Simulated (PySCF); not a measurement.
**Ionising AtF**

RHF; PySCF, scalar-relativistic core potentials, basis sets At def2-SVPD with ECP60, F def2-SVPD. Neutral (RHF): singlet (closed shell), Re = 2.011 Å, ωe = 634 cm⁻¹, De = 0.68 eV, HOMO -10.52 eV, LUMO -0.49 eV.

AtF⁻ (UHF): doublet (σ ↑), Re = 2.415 Å, ωe = 294 cm⁻¹. The energies at the minima are -360.66873 hartree for AtF and -360.74074 for AtF⁻.

Problem. Work out the adiabatic electron affinity, without and with harmonic zero-point energies (1 hartree = 27.2114 eV, 1 eV = 8065.5 cm⁻¹), and the change of the bond length.

Solution. At HF: 0.07201 hartree = 1.959 eV between the minima; the zero-point term (634.0 − 294.0)/2 cm⁻¹ = +0.021 eV makes it 1.981 eV. Re changes by +40.4 pm against the neutral. The electron enters a σ orbital, and the ion is left as a loose complex of an ion and an atom.

Spin–orbit coupling is left out, which matters for elements this heavy, above all for dissociation energies. Where the molecule has an RHF reference, its open-shell atoms are computed with UHF. Hartree–Fock leaves out correlation, which carries a large part of most bond energies and some tenths to 1 eV of ionisation energies. States were picked by a PBE0 search and need not be the measured ground states.

Neutral and ion stand on different kinds of reference determinant, which adds to the error of the difference.
